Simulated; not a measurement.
The numbers below are computed, except where a source is named.
He+, 1 electrons, occupied as 1s1 (the NIST ground configuration).

Level of theory: scalar-relativistic Kohn-Sham, HCTH/407, spin-polarised, spherical densities, point nucleus; open shells are filled with parallel spins first (a radial shooting solver on a logarithmic mesh with Libxc functionals).

Energy parts (hartree):
total: -2.00649
kinetic: 1.98921
electron-nucleus: -3.98901
Hartree: 0.62161
exchange-correlation: -0.62830

Orbitals (lengths in bohr, moments of r in powers of bohr; r(90%) holds 90 % of the orbital's charge):
| orbital | occ. | eigenvalue (hartree) | r(90%) | <1/r> | <r> |
|---|---|---|---|---|---|
| 1s up | 1 | -1.55391 | 1.35 | 1.995 | 0.7564 |

The highest occupied level is 1s up at -42.284 eV. Spin moment in Bohr magnetons: 1.

Time and hardware: the calculation behind this took 0.06 s of wall time on one thread (processor not recorded).
